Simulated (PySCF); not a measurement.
Here is a job for PySCF.
```python
from pyscf import gto, scf, dft, solvent

mol = gto.Mole()
mol.atom = '''
    Cl   -0.620043   -1.439013   -1.903396
    Ge   -0.091571   -0.507329    0.072011
    Cl    2.094631   -0.437247    0.096864
    Cl   -0.599080    1.750982   -0.438356
    Cl   -0.703139    1.080251    2.109338
'''
mol.basis = '6-31g'
mol.charge = 0
mol.spin = 2
mol.verbose = 4
mol.build()

mf = dft.UKS(mol)
mf.xc = 'm062x'
mf = mf.PCM()
mf.with_solvent.method = 'IEF-PCM'
mf.with_solvent.eps = 8.93
mf.with_solvent.vdw_scale = 1.4
mf.kernel()
```

**Question.** Give the dipole moment at the level M062X/6-31G, IEF-PCM(dichloromethane) (PySCF).

**Answer.** 2.36 D

**Question.** What <S^2> does M062X/6-31G, IEF-PCM(dichloromethane) give?

**Answer.** 2.010

**Question.** Give the total energy at the level M062X/6-31G, IEF-PCM(dichloromethane).

**Answer.** -3917.2880 Eh

**Question.** Give the HOMO energy at the level M062X/6-31G, IEF-PCM(dichloromethane).

**Answer.** -9.45 eV

**Question.** What is the computed number of basis functions (M062X/6-31G, IEF-PCM(dichloromethane))?

**Answer.** 79

**Question.** Predict the nuclear repulsion energy from M062X/6-31G, IEF-PCM(dichloromethane).

**Answer.** 751.0994 Eh

These values belong to triplet GeCl4 at a distorted geometry, an excited state: the molecule's ground state is a closed-shell singlet. The SCF solution isn't shown to be the lowest triplet either.
